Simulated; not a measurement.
Basis sets compared for SiF2Me2 (C₂H₆F₂Si). Total charge 0; singlet. Geometry PBE0-D4/def2-SVP. The program on 4 threads of Intel Xeon on a shared host; times are rough, and most runs start from earlier orbitals.

```xyz
11

Si   -0.2719    0.4358    0.3971
F    -1.3445    1.5880    0.0036
F    -0.0216    0.6013    1.9918
C     1.3148    0.7706   -0.4914
H     1.1807    0.6897   -1.5811
H     2.0934    0.0537   -0.1886
H     1.6773    1.7850   -0.2657
C    -1.0350   -1.2190    0.0827
H    -0.3434   -2.0302    0.3573
H    -1.2948   -1.3362   -0.9806
H    -1.9551   -1.3388    0.6748
```

B3LYP takes the VWN-RPA correlation.

Binding counts from free atoms (Si triplet, F doublet, C triplet, H doublet) in the same basis, without a counterpoise term.

| level | functions | energy (Eh) | HOMO (eV) | LUMO (eV) | binding per atom (eV) | wall time |
| --- | --- | --- | --- | --- | --- | --- |
| HF/STO-3G | 35 | -560.0703 | -9.79 | 13.14 | 3.55 | 0.77 s |
| HF/6-31G | 61 | -567.0462 | -12.68 | 4.93 | 2.85 | 1.4 s |
| PBE-D4/def2-SVP | 104 | -568.3971 | -7.46 | 0.60 | 4.20 | 2.9 s |
| PBE-D4/def2-TZVP (with forces) | 197 | -568.8527 | -7.61 | 0.09 | 4.21 | 4 s |
| r2SCAN-D4/def2-TZVP | 197 | -569.1503 | -7.94 | 0.90 | 4.18 | 5.5 s |
| B3LYP-D4/6-31G | 61 | -569.0577 | -8.91 | 1.36 | 3.89 | 3.4 s |
| B3LYP-D4/def2-TZVP | 197 | -569.3439 | -8.83 | 0.52 | 4.16 | 5 s |
| PBE0-D4/def2-SVP | 104 | -568.4464 | -8.99 | 1.42 | 4.14 | 2.8 s |
| PBE0-D4/def2-TZVP | 197 | -568.8969 | -9.05 | 0.88 | 4.15 | 4.4 s |

(1) Estimate the rows for PBE-D4/def2-TZVPD, r2SCAN-D4/def2-TZVPD, PBE0-D4/def2-TZVPD.

## Answers

(1) 
| level | functions | energy (Eh) | HOMO (eV) | LUMO (eV) | binding per atom (eV) | wall time |
| --- | --- | --- | --- | --- | --- | --- |
| PBE-D4/def2-TZVPD | 251 | -568.8549 | -7.65 | -0.60 | 4.21 | 7.5 s |
| r2SCAN-D4/def2-TZVPD | 251 | -569.1518 | -7.96 | 0.16 | 4.18 | 10 s |
| PBE0-D4/def2-TZVPD | 251 | -568.8986 | -9.07 | 0.03 | 4.15 | 9.5 s |
